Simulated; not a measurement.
The gradient vanishes at this geometry of C2H4OSi.

```xyz
8

C     -0.6689    -0.1808     0.7566
C     -0.9778     0.4161    -0.4203
O      0.1352     0.4991    -1.2566
Si     1.0142    -0.2884     0.0214
H     -1.9094     0.8310    -0.8200
H     -1.3110    -0.3913     1.6035
H      2.1210     0.5700     0.5388
H      1.5635    -1.6055    -0.4178
```
Charge 0, spin multiplicity 1.

Q: Is this stationary point a minimum or a saddle point for PBE/def2-TZVP, restricted as run? Give the evidence from the Hessian.

A: Minimum. Harmonic wavenumbers (cm⁻¹): 267, 576, 599, 643, 644, 696, 742, 855, 913, 938, 998, 1091, 1242, 1498, 2172, 2183, 3077, 3208. Another start of this set ends 8.71 kJ/mol lower at this level (bonds 1 C–C, 3 C–H, 1 C–Si, 1 H–O, 1 O–Si; Cs).
